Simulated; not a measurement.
Consider the ligand exchange at a Ge–C bond: `F[CH]([SiH3])[GeH3]` + `NC(=O)S` → `O=C(S)[NH][GeH3]` + `FC[SiH3]`.

Computed with an electronic-structure code on PBE0-D4/def2-TZVP structures; ΔE is electronic, products minus reactants. CCSD(T)/CBS adds triple-zeta CCSD(T) − MP2 to the extrapolated MP2 energy (def2 sets, frozen cores). DFT in def2-TZVPP. For Ge outer-core shells are correlated without core-valence functions, which leaves a few kJ/mol of doubt a bond. Scalar relativity is left out up to krypton. One conformer a species, not always the lowest.

`F[CH]([SiH3])[GeH3]`:

Cartesian coordinates in Å:
```
F 1.848 -0.639 0.140
C 0.528 -0.309 0.483
Si 0.305 1.566 0.385
Ge -0.699 -1.338 -0.683
H 0.364 -0.644 1.515
H 0.493 2.022 -1.016
H -1.080 1.879 0.827
H 1.281 2.254 1.269
H -0.363 -2.832 -0.568
H -0.534 -0.872 -2.136
H -2.143 -1.087 -0.217
```

`NC(=O)S`:

```xyz
7

N    -0.539   -0.044    0.731
C    -0.273   -0.238   -0.586
O    -1.066   -0.665   -1.382
S     1.389    0.150   -1.136
H     0.054    0.521    1.309
H    -1.501   -0.153    1.006
H     1.936    0.430    0.059
```

`O=C(S)[NH][GeH3]`:

Z-matrix (Å, degrees):
```
Ge
N 1 1.867
H 1 1.530 2 109.1
H 1 1.536 2 103.1 3 -118.6
H 1 1.530 2 109.0 3 122.9
C 2 1.350 1 118.1 3 -61.5
H 2 1.007 1 123.2 3 118.5
S 6 1.796 2 113.7 1 -180.0
O 6 1.208 2 123.3 1 0.0
H 8 1.340 6 93.1 2 -180.0
```

`FC[SiH3]`:

Z-matrix (Å, degrees):
```
C
Si 1 1.895
F 1 1.391 2 110.4
H 1 1.095 2 111.2 3 120.0
H 1 1.095 2 111.2 3 -120.0
H 2 1.484 1 110.0 3 60.5
H 2 1.484 1 110.0 3 -60.5
H 2 1.488 1 107.8 3 180.0
```

| level | ΔE (kJ/mol) |
| --- | --- |
| PBE-D4 | -38.4 |
| PBE0-D4 | -42.7 |
| ωB97M-V | -45.6 |
| B2PLYP | -50.3 |
| CCSD/def2-TZVPP | -51.7 |
| SCS-MP2/def2-QZVPP | -53.5 |
| MP2/CBS(def2) | -49.3 |
| CCSD/CBS(def2) | -47.4 |

(1) What does CCSD(T)/CBS give? (An estimate is asked.)

Largest T1 diagnostic among the species: 0.015.

Results:

(1) The program gave: -46.8 kJ/mol. The listed levels differ from it by 8.4, 4.1, 1.2, -3.5, -4.9, -6.7, -2.5, -0.6 kJ/mol.

From PBE to PBE0 (25 % exact exchange), in def2-TZVPP and without D4, ΔE moves by −4.3 kJ/mol. In def2-TZVPP, CCSD(T) changes the Hartree–Fock value by +10.4 kJ/mol (the triples alone add +0.7 kJ/mol) and MP2 changes it by +7.9 kJ/mol.

CCSD(T)/CBS has its own doubt, a few kJ/mol and more with outer-core shells, so smaller differences from it don't rank the levels.

Wall times of runs on species here (7 to 11 atoms): PBE-D4/def2-TZVPP single point (4 runs), 1.8 to 3 s each; PBE0-D4/def2-TZVPP single point (4 runs), 1.7 to 4.1 s each; wB97M-V/def2-TZVPP single point (4 runs), 7 to 15 s each; MP2/def2-QZVPP single point (4 runs), 10 to 29 s each; PBE0-D4/def2-TZVP vibrational analysis (3 runs), 55 s to 3.6 min each; CCSD(T)/def2-TZVPP single point (4 runs), 23 s to 4.7 min each. They ran on 2 to 4 threads of Arm Neoverse V1 or Arm Neoverse V2 (where recorded). Some hosts were shared, so the times are rough. The program was a development build.
